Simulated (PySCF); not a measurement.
C9H10O, SMILES `C(=C/OC)/c1ccccc1` (C–O–C–C torsion -179°, C–C–C–C torsion 179°), neutral singlet in the gas phase. 

Z-matrix (Å, degrees):
```
C
C 1 1.4107
H 2 1.0935 1 118.97
C 2 1.3940 3 119.64 1 179.98
H 4 1.0930 2 119.75 3 0.00
C 4 1.3979 5 120.14 2 180.00
H 6 1.0926 4 120.35 5 0.00
C 6 1.3986 7 120.36 4 -180.00
H 8 1.0932 6 119.85 7 0.02
C 8 1.3946 9 119.37 6 -179.99
H 10 1.0883 8 120.17 9 0.00
C 1 1.4633 2 118.43 3 0.01
C 12 1.3477 1 129.67 2 179.43
O 13 1.3525 12 124.43 1 0.12
H 12 1.0931 13 114.53 14 -179.96
H 13 1.0973 12 120.14 15 -0.02
C 14 1.4121 13 116.43 16 0.73
H 17 1.0979 14 107.18 13 -179.94
H 17 1.1050 18 108.87 14 120.73
H 17 1.1051 18 108.87 19 118.55
```
Charge 0, spin multiplicity 1.

All levels are single points at this geometry (B3LYP-D3(BJ)/def2-SVP); Pople sets use spherical d functions. Orbital energies aren't observables, and empty levels follow the basis.

B3LYP-D3(BJ)/def2-TZVP in PySCF gives dipole (D) = 2.29.

Q: Estimate the dipole (D) from each of these levels: PBE-D3(BJ)/def2-TZVP in PySCF; B3LYP/3-21G in PySCF; HF/3-21G in PySCF; HF/6-31G* in PySCF; HF/STO-3G in PySCF.

A: 
```csv
level,dipole (D)
PBE-D3(BJ)/def2-TZVP in PySCF,2.35
B3LYP/3-21G in PySCF,2.75
HF/3-21G in PySCF,2.78
HF/6-31G* in PySCF,2.42
HF/STO-3G in PySCF,2.11
```
